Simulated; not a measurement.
From O to Se: the atomisation energy (no zero-point term)

One atom is swapped for its congeners: C3H10OSi `CCO[SiH2]C`; C3H10SSi `CCS[SiH2]C`; C3H10SeSi `CC[Se][SiH2]C`. All are singlets with charge 0.

Shapes, held fixed at every level: PBE0-D4/def2-TZVP. Flexible molecules stand in one conformer, not always the lowest. Programs: an electronic-structure code. Values in eV.

| level | C3H10OSi | C3H10SeSi |
| --- | --- | --- |
| HF/def2-TZVPP | 44.07 | 41.91 |
| r2SCAN-D4/def2-TZVPP | 58.48 | 55.72 |
| B2PLYP/def2-TZVPP | 57.84 | 54.94 |
| MP2/def2-TZVPP | 57.59 | 54.67 |
| CCSD/def2-TZVPP | 56.52 | 53.77 |
| CCSD(T)/def2-TZVPP | 57.15 | 54.41 |

(1) Estimate the column for C3H10SSi from its neighbours.

Results:

(1) The mean of the neighbours at CCSD(T)/def2-TZVPP is 55.78 eV, against 55.04 from the run: the member lies nearer Se. All rows: HF/def2-TZVPP 42.61; r2SCAN-D4/def2-TZVPP 56.45; B2PLYP/def2-TZVPP 55.65; MP2/def2-TZVPP 55.32; CCSD/def2-TZVPP 54.39; CCSD(T)/def2-TZVPP 55.04 eV. At CCSD(T)/def2-TZVPP the atomisation energy falls at every step, from 57.15 to 54.41 eV. Every level shows the same order. Relativity is left out for Se unless named. Correlated rows may include outer-core shells of Se, which these sets cover unevenly. Spin-orbit coupling, which grows down the group, is left out (summed over each molecule's free atoms 0.04, 0.05, 0.15 eV).

Cost: 9 timed runs behind this (inputs of 15 atoms) took 2.7 to 15 s of wall time each (median 7 s), on one NVIDIA H100 GPU, with 2 threads of AMD EPYC 7R13. Among them: r2SCAN-D4/def2-TZVPP single point (3 runs), 4.3 to 7.5 s each; CCSD(T)/def2-TZVPP single point (3 runs), 4.2 to 15 s each. This isn't a like-for-like benchmark. The hosts and some GPUs were shared, and the program was a development build.
